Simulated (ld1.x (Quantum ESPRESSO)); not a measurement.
Transferability test, PAW potential for tungsten

W (Z = 74), PAW, made with ld1.x (Quantum ESPRESSO) 7.5 (PBEsol, scalar-relativistic). Core [Kr] 4d10, reference 4f14 5s2 5p6 5d4 6s1 6p0 (charge +1). Waves: 5s (bound): rcut 1.45, rcutus 1.95 bohr; 6s (bound): rcut 1.45, rcutus 1.95 bohr; 5p (bound): rcut 1.65, rcutus 2.15 bohr; 6p (bound, empty): rcut 1.65, rcutus 2.15 bohr; 5d (bound): rcut 1.30, rcutus 1.80 bohr; 5d channel at -0.1 Ry: rcut 1.30, rcutus 1.80 bohr; 4f (bound): rcut 0.80, rcutus 0.90 bohr; 4f channel at -2.7 Ry: rcut 0.80, rcutus 0.90 bohr. Local part: all-electron potential smoothed inside 1.42 bohr (lloc = -1). Core correction: Bessel-smoothed model core inside 0.55 bohr. Augmentation charge: BESSEL, radius 0.65 bohr.

Energies are relative to the spin-unpolarised reference configuration 4f14 5s2 5p6 5d4 6s1 6p0; without spin polarisation the order of configurations can differ from experiment. Not all tests gave a result: test run stopped at test 4 of 7 (negative rho).

Its overlap operator is not positive definite in a basis up to 400 Ry (lowest eigenvalue p -0.24), so the file is unfit for use: the generalised eigenproblem breaks down once the basis is large enough, and its test numbers describe a broken file.

| valence configuration | charge | ΔE all-electron (eV) | error AE − PS (meV) |
| --- | --- | --- | --- |
| 4f14 5s2 5p6 5d4 6s2 6p0 | 0 | -8.925 | -42 |
| 4f14 5s2 5p6 5d4 6s0 6p0 | +2 | 15.695 | +167 |
| 4f14 5s2 5p6 5d3 6s0 6p0 | +3 | 41.099 | +58 |

Levels in the configuration 4f14 5s2 5p6 5d4 6s0 6p0:

```csv
level,all-electron (eV),pseudo (eV)
4f,-49.327,-50.547
5s,-95.191,-95.601
5p,-59.323,-59.775
5d,-19.905,-19.994
```

The ghost test of this file was not conclusive.

Timing: the run behind this took 7.3 s of wall time on one thread (processor not recorded).
